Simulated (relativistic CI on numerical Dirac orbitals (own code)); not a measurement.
Radial Dirac CI calculation of Cm3+.

Command:

```sh
python run_levels.py task.json out
```

Input:

```
atom Cm  Z=96  charge=3  electrons=93
nucleus A=247  rms_radius_fm=5.8153
hamiltonian dirac-coulomb  breit=on  qed=off  c_scale=0.8
orbitals kli  potential=per-configuration
slater_scale 1
correlation none
mixing on
grid step=0.0125 r_max=64.9
scf mixing=0.4 start=green max_iterations=150 tolerance=0.0001 node_fill=0.05
configurations
  [Rn] 5f7
end
```

Output:

```
SCF 1: [Rn] 5f7
 iter      energy (Ha)   residual   last orbital (Ha)
    1    -34101.395691   4.34e+00     -3.75810
    2    -34200.749710   1.91e+00     -2.25591
    3    -34210.891933   6.27e-01     -1.93548
    4    -34212.104091   2.89e-01     -2.06046
    5    -34212.374761   1.01e-01     -1.98512
    6    -34212.405938   1.10e-02     -1.92857
    7    -34212.407196   1.11e-02     -1.92883
    8    -34212.411149   1.51e-03     -1.93570
    9    -34212.410858   6.69e-05     -1.93481
orbital energies (Ha): 5p3/2 -9.5330  5d3/2 -5.7086  5d5/2 -5.0919  6s -3.9039  6p1/2 -2.9642  6p3/2 -1.9348  5f5/2 -1.2342  5f7/2 -1.1660
configuration averages (Ha): Dirac-Coulomb, Breit, QED
  5f7                         -34212.410858   80.312455    0.000000
levels: no., configuration, term, J, E (cm-1), weight
   1 5f7                    8S*  7/2              0.0  0.75
   2 5f7                    4D*  7/2          19118.2  0.18
   3 5f7                    6P*  5/2          23564.0  0.43
   4 5f7                    6I*  7/2          24557.5  0.40
   5 5f7                    6I*  9/2          26039.0  0.46
   6 5f7                    6P*  3/2          26339.3  0.58
   7 5f7                    6I*  17/2         28088.8  0.62
   8 5f7                    6I*  11/2         28695.2  0.66
   9 5f7                    6I*  13/2         29858.4  0.70
  10 5f7                    6I*  15/2         30348.7  0.76
  11 5f7                    6D*  9/2          30710.0  0.43
  12 5f7                    6D*  7/2          33310.6  0.30
  13 5f7                    4G*  5/2          35569.4  0.21
  14 5f7                    6I*  7/2          35627.7  0.24
lowest total energy -34132.452801 Ha
end: converged
```

Against the reference input this run has: speed of light × 0.8, SCF tolerance 0.0001, QED terms off. The reference run ends at -31248.316911 Ha with Breit and QED terms. With a changed speed of light or nuclear radius the levels are not those of the real ion, and the QED model is not rescaled.

With so few configurations and no correlation, terms lie too far apart (by 10 to 50 % or more near neutrality), their order can be wrong, and levels of other configurations are missing.
